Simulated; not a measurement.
Geometry (Å), basis STO-3G:
```xyz
4

In    -0.09748    -0.23826    -0.32622
F     -1.69855    -0.63291     0.74879
F      0.63952     1.73917     0.09023
F      1.58974     0.19093     0.93707
```

Output of a run of the program:

```
WARN dft: RAYON_NUM_THREADS=1 ignored (pool sized by the plan → 1); use --threads N
Functional definition: HF
integrals: 0.02 GiB planned
583 factors; integrals over basis functions are off by at most 3.1e-5 eV
mean field: 0.21 GiB planned
mean field evaluation 1: about -162635.8409 eV, gradient 1.4e1 eV
mean field evaluation 2: about -162635.9536 eV, gradient 1.4e1 eV
mean field evaluation 4: about -162639.1502 eV, gradient 2.3e0 eV
mean field evaluation 8: about -162639.5632 eV, gradient 4.9e-1 eV
mean field evaluation 16: about -162639.5855 eV, gradient 2.2e-6 eV
mean field evaluation 32: about -162639.5855 eV, gradient 2.0e-2 eV
mean field evaluation 64: about -162635.9936 eV, gradient 1.6e1 eV
mean field evaluation 96: about -162637.2491 eV, gradient 1.2e-3 eV
mean field evaluation 128: about -162638.1542 eV, gradient 7.0e-1 eV
mean field evaluation 160: about -162634.5051 eV, gradient 3.1e-1 eV
mean field evaluation 192: about -162637.4795 eV, gradient 1.2e0 eV
mean field evaluation 224: about -162636.2723 eV, gradient 2.7e-1 eV
mean field -162639.58553618 eV, -5976.8945273842 hartree, gradient 2.0e-6 eV, S^2 2.100797; 9 other end points of the search recorded, 0 dependent functions left out
determinant -162639.58553618 eV, -5976.8945273842 hartree, with singles and doubles -162641.96071438 eV, -5976.9818135729 hartree
determinant -162638.16140763 eV, -5976.8421916251 hartree, with singles and doubles -162641.08405801 eV, -5976.9495970456 hartree
determinant -162637.24909861 eV, -5976.8086648870 hartree, with singles and doubles -162640.47973919 eV, -5976.9273887387 hartree
26 core orbitals not correlated, not the lowest: weight in the atoms' cores, before any rotation towards them, 0.608 or more for the frozen orbitals, at most 0.497 for the correlated occupied ones
reference -162639.58553618 eV, -5976.8945273842 hartree; 13, 11 occupied and 3, 5 virtual orbitals, 583 factors
second order -1.45139428 eV of doubles, -0.00000000 eV of singles
coupled cluster: 0.06 GiB planned
cycle   1  -2.38026721 eV  change   -5.1e-3 eV  update   1.0e-2
cycle   2  -2.39237046 eV  change   -1.2e-2 eV  update   8.9e-3
cycle   3  -2.41187998 eV  change   -2.0e-2 eV  update   7.7e-3
cycle   4  -2.42399912 eV  change   -1.2e-2 eV  update   4.6e-3
cycle   5  -2.42938072 eV  change   -5.4e-3 eV  update   2.7e-3
cycle   6  -2.43196638 eV  change   -2.6e-3 eV  update   1.7e-3
cycle   7  -2.43178799 eV  change    1.8e-4 eV  update   8.5e-4
cycle   8  -2.43038860 eV  change    1.4e-3 eV  update   6.0e-4
cycle   9  -2.42986601 eV  change    5.2e-4 eV  update   4.4e-4
cycle  10  -2.42965700 eV  change    2.1e-4 eV  update   3.4e-4
cycle  11  -2.42998347 eV  change   -3.3e-4 eV  update   2.7e-4
cycle  12  -2.43028631 eV  change   -3.0e-4 eV  update   1.8e-4
cycle  13  -2.43036690 eV  change   -8.1e-5 eV  update   9.7e-5
cycle  14  -2.43033517 eV  change    3.2e-5 eV  update   6.1e-5
cycle  15  -2.43028542 eV  change    5.0e-5 eV  update   3.8e-5
cycle  16  -2.43027786 eV  change    7.6e-6 eV  update   2.1e-5
cycle  17  -2.43028992 eV  change   -1.2e-5 eV  update   1.2e-5
cycle  18  -2.43029799 eV  change   -8.1e-6 eV  update   7.3e-6
coupled cluster: 0.06 GiB planned
perturbative correction -0.22383799 eV, -0.0082258945 hartree
Total energy: -162642.23967217 eV, -5976.9920650827 hartree
```

Task: Write an input that produces this run.

Result: Several could match; the one computed here: 
Input:
```yaml
crystal:
  periodic: [false, false, false]
  atoms:
    - {symbol: In, position_ang: [-0.09747901, -0.23825886, -0.32622160]}
    - {symbol: F, position_ang: [-1.69854725, -0.63290548, 0.74879106]}
    - {symbol: F, position_ang: [0.63952364, 1.73916664, 0.09023499]}
    - {symbol: F, position_ang: [1.58974269, 0.19092599, 0.93706931]}
basis:
  gaussian:
    orbitals: STO-3G
magnetization: {spin_polarized: true, initial_magnetization: 2}
correlation: {method: ccsd_t, electrons: outside_noble_gas}
```

The determinant is spin-contaminated: <S^2> is 2.10 against 2.00 for a pure state.
